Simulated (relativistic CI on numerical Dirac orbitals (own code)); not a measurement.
One change at a time: Ds⁵⁰⁺

Base calculation: Dirac-Coulomb-Breit CI, KLI orbitals optimised for each configuration, model QED (radiative potential, 1s self-energy scaled to tabulated hydrogen-like ionisation energies), unscaled Slater integrals.

CI space (outside the closed core [Kr]): 4d10 4f14, 4d10 4f13 5s, 4d10 4f12 5s2, 4d10 4f13 5p, 4d10 4f12 5s 5p, 4d9 4f14 5s, 4d10 4f13 5d, 4d9 4f13 5s2, 4d10 4f12 5s 5d, 4d10 4f12 5p2, 4d10 4f13 5f, 4d9 4f13 5s 5p, 4d9 4f14 5p, 4d10 4f12 5p 5d, 4d10 4f13 6s, 4d10 4f13 5g. Levels of other configurations are missing.

Variants: (1) QED terms removed. Shifts of the energy above 4d10 4f14 1S_0, in eV, for the lowest level and the first level of each name with at least 55 % of one term (blank where a level changes its place among those of its configuration and J or its character, or is not in the variant):

| Level | Base | Δ(1) |
| --- | --- | --- |
| 4d10 4f14 1S_0 | 0.000 | 0.000 |
| 4d10 4f13 5s 3F°_4 | 383.617 | -2.456 |
| 4d10 4f13 5s 3F°_2 | 417.741 | -2.566 |
| 4d10 4f13 5p 3D_3 | 493.087 | -0.727 |
| 4d10 4f13 5p 3G_3 | 527.407 | -0.836 |
| 4d10 4f13 5p 3G_5 | 744.388 | -0.678 |
| 4d10 4f13 5p 3F_4 | 748.788 | -0.678 |
| 4d10 4f13 5p 3D_1 | 776.165 | -0.793 |
| 4d10 4f12 5s2 3H_6 | 779.118 | -4.974 |
| 4d10 4f12 5s2 3F_4 | 781.308 | -4.973 |
| 4d10 4f12 5s2 3P_0 | 803.001 | -4.977 |
| 4d10 4f12 5s2 3H_5 | 812.313 | -5.085 |
| 4d10 4f12 5s2 3F_3 | 815.814 | -5.085 |
| 4d10 4f12 5s2 3P_2 | 823.001 | -5.085 |
| 4d10 4f12 5s2 1I_6 | 824.209 | -5.083 |
| 4d10 4f12 5s2 3P_1 | 827.877 | -5.084 |
| 4d10 4f12 5s2 3H_4 | 847.903 | -5.196 |
| 4d10 4f12 5s2 1S_0 | 872.105 | -5.191 |
| 4d9 4f14 5s 3D_3 | 894.628 | -2.304 |
| 4d9 4f14 5s 1D_2 | 896.883 | -2.302 |
| 4d10 4f12 5s 5p 3P°_0 | 900.956 | -3.231 |
| 4d10 4f13 5d 3P°_2 | 905.654 | -0.153 |

At this charge energies of transitions that change n are usually good to better than 1 %, and those within a shell (Δn = 0) to a few per cent.

Ionisation energy from the two ground configurations alone: base 2834.2 eV.

LS names give the leading component of a level, which can be under half, so a name can repeat, a term be missing and a line seem to break the LS rules.

Timing: of two timed runs behind this, the shorter needed 0.9 s of wall time and the longer 1.1 s, on one thread (processor not recorded).
